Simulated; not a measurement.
The palladium ion Pd2+, 44 electrons, occupied as [Ar] 3d10 4s1.75 4p6 4d8.25 (fractional occupations, a model configuration). Calculated with a radial shooting solver on a logarithmic mesh with Libxc functionals: scalar-relativistic Kohn-Sham, B86b exchange with PBE correlation, spin-polarised, spherical densities, point nucleus; open shells are filled with parallel spins first (spin-orbit coupling, left out, can overturn this in heavy ions).

Radial electron density D(r) = 4 pi r^2 rho(r):

```
   r/bohr * D(r) (the largest magnitude, 74, reaches the edge; | marks zero)
 0.004715 |          *
 0.005402 |             *
 0.006139 |               *
 0.007034 |                  *
 0.008059 |                      *
 0.009159 |                         *
  0.01049 |                             *
  0.01202 |                                 *
  0.01366 |                                    *
  0.01565 |                                       *
  0.01793 |                                         *
  0.02038 |                                          *
  0.02335 |                                           *
  0.02676 |                                          *
  0.03041 |                                        *
  0.03484 |                                      *
  0.03991 |                                     *
  0.04537 |                                    *
  0.05197 |                                      *
  0.05955 |                                         *
  0.06768 |                                             *
  0.07754 |                                                  *
  0.08812 |                                                     *
    0.101 |                                                      *
   0.1157 |                                                    *
   0.1315 |                                               *
   0.1506 |                                         *
   0.1726 |                                     *
   0.1961 |                                   *
   0.2247 |                                     *
   0.2574 |                                         *
   0.2926 |                                           *
   0.3352 |                                         *
    0.384 |                                   *
   0.4365 |                           *
   0.5001 |                  *
   0.5729 |             *
   0.6512 |           *
    0.746 |           *
   0.8547 |            *
   0.9714 |           *
    1.113 |          *
    1.265 |        *
    1.449 |     *
     1.66 |   *
    1.887 | *
    2.162 |*
    2.477 |*
    2.815 *
    3.225 *
    3.695 *
      4.2 *
    4.811 *
```

D(r) has 4 maxima, at r = 0.0224, 0.0986, 0.297, 0.904 bohr, and minima at 0.0443, 0.193, 0.678 bohr, inside which lie 2.01, 11.11, 29.03 electrons.

Run time: the calculation behind this needed 0.17 s (wall time) on one thread (processor not recorded).
